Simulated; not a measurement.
Values are calculated unless marked as measured or tabulated.
Task: U II, configuration [Rn] 5f2 6d1 7s1 7p1 (not the ground configuration). Code: a radial shooting solver on a logarithmic mesh with Libxc functionals. Model: Dirac Kohn-Sham, PBE, spin-unpolarised, spherical densities, finite nucleus; open shells fill j = l - 1/2 first; Fermi nuclear charge, rms radius 5.8571 fm. Some entries of the table are withheld. Estimate them.

orbital  occ.  eigenvalue (hartree)  r(max) (bohr)  <r> (bohr)
1s1/2       2             -4250.348       0.008131     0.01366
2s1/2       2             -794.2514        0.04858     0.05656
2p1/2       2             -766.7177        0.03464     0.04577
2p3/2       4             -626.0924        0.04357     0.05599
3s1/2       2             -200.8546         0.1371      0.1472
3p1/2       2             -188.1477         0.1268      0.1382
3p3/2       4             -155.7497         0.1446      0.1566
3d3/2       4                   (1)            (2)      0.1351
3d5/2       6                   (3)            (4)      0.1405
4s1/2       2             -51.52338         0.3051      0.3201
4p1/2       2             -45.76175         0.3009      0.3183
4p3/2       4             -37.31559         0.3354      0.3548
4d3/2       4             -28.05611         0.3232      0.3516
4d5/2       6             -26.50204         0.3331      0.3626
4f5/2       6                   (5)         0.2835      0.3520
4f7/2       8                   (6)         0.2878      0.3574
5s1/2       2             -11.80234         0.6346      0.6679
5p1/2       2              -9.56038         0.6528      0.6946
5p3/2       4              -7.56127         0.7244      0.7731
5d3/2       4              -4.25810         0.7832      0.8656
5d5/2       6              -3.96008         0.8066      0.8932
6s1/2       2              -2.15469          1.345       1.458
6p1/2       2                   (7)          1.462       1.618
6p3/2       4                   (8)          1.646       1.836
5f5/2       2              -0.55141          1.037       1.367
5f7/2       0              -0.51735          1.057       1.401
7s1/2       1              -0.40186          3.206       3.569
6d3/2       1              -0.39786            (9)       2.642
6d5/2       0              -0.37053           (10)       2.760
7p1/2       1              -0.26785          3.808       4.285
7p3/2       0              -0.22587          4.289       4.811

Result: 
(1) 3d3/2 eigenvalue (hartree): -135.3146
(2) 3d3/2 r(max) (bohr): 0.1112
(3) 3d5/2 eigenvalue (hartree): -128.7391
(4) 3d5/2 r(max) (bohr): 0.1159
(5) 4f5/2 eigenvalue (hartree): -14.33785
(6) 4f7/2 eigenvalue (hartree): -13.93300
(7) 6p1/2 eigenvalue (hartree): -1.49196
(8) 6p3/2 eigenvalue (hartree): -1.14567
(9) 6d3/2 r(max) (bohr): 2.169
(10) 6d5/2 r(max) (bohr): 2.259

The calculation behind this took 0.22 s of wall time on one thread (processor not recorded).
